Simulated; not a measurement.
A nudged elastic band was laid between two geometries of CH4AlClF2 (9 atoms, charge 0, multiplicity 1).

Theory: RKS B3LYP-D4/def2-SVP.

| Quantity | Value |
| --- | --- |
| movable images | 5 |
| climbing image | yes |
| spring | 5.0 eV/Å² |
| optimiser | quadratic models (default) |
| start path | through a guess of the saddle point |
| force threshold | 0.05 eV/Å |
| iteration limit | 60 |
| end points | relaxed |

First end point:

```xyz
9
Properties=species:S:1:pos:R:3
Al 0.028 -0.083 0.296
C 0.048 0.219 2.221
H -0.888 -0.085 2.723
H 0.894 -0.272 2.731
H 0.159 1.300 2.417
Cl 1.818 -0.010 -0.827
F -1.382 0.211 -0.552
F -0.231 -2.114 0.455
H -0.408 -2.326 1.351
```

Last end point:

```xyz
9
Properties=species:S:1:pos:R:3
Al -0.031 -0.559 -0.164
C -0.038 -0.204 2.402
H -0.993 0.302 2.591
H 0.526 -0.350 3.334
H 0.602 0.433 1.764
Cl 1.703 0.428 -0.784
F -1.489 0.221 -0.254
F -0.022 -2.217 -0.071
H -0.220 -1.214 1.995
```

Q: What changes between the two ends?

A: Bonds broken: Al1–C2, F8–H9. Bonds formed: C2–H9. CH4AlClF2 becomes AlClF2 + CH4.

Q: Give the energies along the band, and the barrier.

A: The forces met the threshold. The highest image is number 3 of 0 to 6, 0.200 eV above the first end and 1.668 eV above the last; the last end lies 1.468 eV below the first. The profile has 2 maxima (images 1, 3) with wells between them (image 2): this band takes more than one step, which may be the mechanism or a detour left from its start path. Neighbouring images differ by up to 1.4 eV, so the band resolves the path poorly. A vibrational analysis at the climbing image gives one clearly imaginary mode, 735i cm⁻¹: a first-order saddle point. The orbitals stay closed-shell, which can raise the energy where a bond breaks towards radicals; this wasn't checked here.

| image | path coordinate (Å) | energy (eV) | Al1–C2 (Å) | F8–H9 (Å) | C2–H9 (Å) |
| --- | --- | --- | --- | --- | --- |
| 0 | 0.00 | 0.000 | 1.95 | 0.94 | 2.73 |
| 1 | 1.39 | 0.027 | 1.95 | 0.94 | 2.74 |
| 2 | 2.77 | 0.007 | 1.95 | 0.94 | 2.64 |
| 3 | 4.16 | 0.200 | 2.05 | 1.08 | 1.58 |
| 4 | 4.97 | -1.219 | 2.43 | 1.82 | 1.12 |
| 5 | 5.79 | -1.450 | 2.64 | 2.39 | 1.11 |
| 6 | 6.61 | -1.468 | 2.59 | 2.31 | 1.10 |

Q: What is the geometry of the highest image?

A: 
```xyz
9
Properties=species:S:1:pos:R:3
Al -0.078 -0.255 0.151
C -0.018 -0.048 2.185
H -0.949 0.513 2.377
H 0.010 -0.804 2.997
H 0.850 0.603 2.375
Cl 1.574 0.465 -0.924
F -1.592 -0.079 -0.514
F 0.136 -2.071 0.630
H 0.103 -1.483 1.539
```

The band took 22 iterations and of the order of 9 core-minutes.

Time of the run: 4.9 min on 2 threads of Intel(R) Xeon(R) Platinum 8259CL CPU @ 2.50GHz (Skylake/Cascade Lake) (shared host), peak memory 0.24 GiB.
